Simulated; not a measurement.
Values are calculated unless marked as measured or tabulated.
Problem. Coherent X-ray form factor from a spherical all-electron density. Level of theory: non-relativistic Kohn-Sham, r2SCAN, spin-polarised, spherical densities, point nucleus; meta-GGA in the generalised Kohn-Sham scheme (a radial shooting solver on a logarithmic mesh with Libxc functionals).

sin(theta)/lambda (1/angstrom)  f0 (electrons)
0.05                                    86.835
0.1                                     83.703
0.15                                    79.434
0.2                                     74.840
0.25                                    70.440
0.3                                     66.442
0.4                                     59.584
0.5                                     53.715
0.6                                     48.498
0.8                                     39.985
1                                       33.686
1.25                                    27.533
1.5                                     22.551
2                                       16.144

The species is in the configuration that NIST lists as its ground one. Which atom or ion scatters so?

Solution. The thorium ion Th2+, [Rn] 5f1 6d1. Extrapolating in s^2 from the first two rows gives f0(0) = 87.9, near the electron count 88; among species with that count, the fall with angle is slower the higher Z, and the table is that of Z = 90; from so few rows the species is fixed only to a neighbour or two.

Time and hardware: the run behind this took 0.32 s of wall time on one thread (processor not recorded).
